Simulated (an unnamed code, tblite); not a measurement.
Species of one formula, C₂H₈AlN (singlet), each relaxed with PBE0-D4/def2-SVP in the unnamed code.

The xTB rows come from tblite. Correlated methods freeze 8 core orbitals.

Other spin states weren't relaxed.

A: AlMe2(NH2) (C2H8AlN)

B: AlH2(NMe2) (C2H8AlN)

Question: Estimate which lies lowest at each level, and how far above it the others are (eV).

Answer: 
```tsv
level	A	B
GFN1-xTB	0.00	0.56
GFN2-xTB	0.68	0.00
HF/STO-3G	0.00	1.56
HF/def2-TZVP	0.00	1.44
PBE-D4/def2-SVP	0.00	1.28
PBE-D4/def2-TZVP	0.00	1.52
r2SCAN-D4/def2-TZVP	0.00	1.63
PBE0-D4/def2-SVP	0.00	1.33
PBE0-D4/def2-TZVP	0.00	1.54
r2SCAN0-D4/def2-TZVP	0.00	1.62
ωB97X-V/def2-TZVP	0.00	1.49
RPA@PBE/def2-TZVP	0.00	1.37
MP2/def2-TZVP	0.00	1.58
CCSD/def2-TZVP	0.00	1.52
CCSD(T)/def2-TZVP	0.00	1.50
```
Point groups (tolerance 0.1 Å): A C2v, B C2v. From def2-SVP to def2-TZVP the PBE0 values move by up to 0.21 eV, so results in the small set are rough.

Hardware: 26 timed runs behind this (inputs of 12 atoms), on 1 to 2 threads of Intel Xeon 6975P-C. The hosts were shared. The unnamed code was a development build.
